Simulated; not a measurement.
Spin states of TaO, started linear. Each multiplicity (2, 4, 6) was relaxed separately from this start (or a copy with other small noise):

```xyz
2

Ta    -0.0157    -0.0391    -1.0778
O      0.0157     0.0391     1.0778
```

Charge 0. Energies are electronic, without zero-point terms. Only these multiplicities were tried. The multiplicity alone is fixed; the spatial state is the one that the search reached.

Task: Give the order of the spin states from PBE/def2-TZVP with def2 ECPs (unrestricted).

Result: Doublet < quartet < sextet. The doublet lies lowest; the quartet follows 5.3 kcal/mol above it.

| state | ΔE (kcal/mol) | <S²> | point group | bonding | Hessian |
|---|---|---|---|---|---|
| doublet | 0.0 | 1.02 | C∞v | same bonds | minimum |
| quartet | 5.3 | 3.77 | C∞v | same bonds | minimum |
| sextet | 104.2 | 8.75 | C∞v | same bonds | minimum |

- doublet: Bonds (Å): Ta1–O2 1.700.
- quartet: Bond lengths (Å): Ta1–O2 1.715.
- sextet: Distances (Å): Ta1–O2 1.984.

Spin–orbit coupling is left out, which matters for heavy atoms.
doublet: <S²> is 1.02 against 0.75 for a pure state.
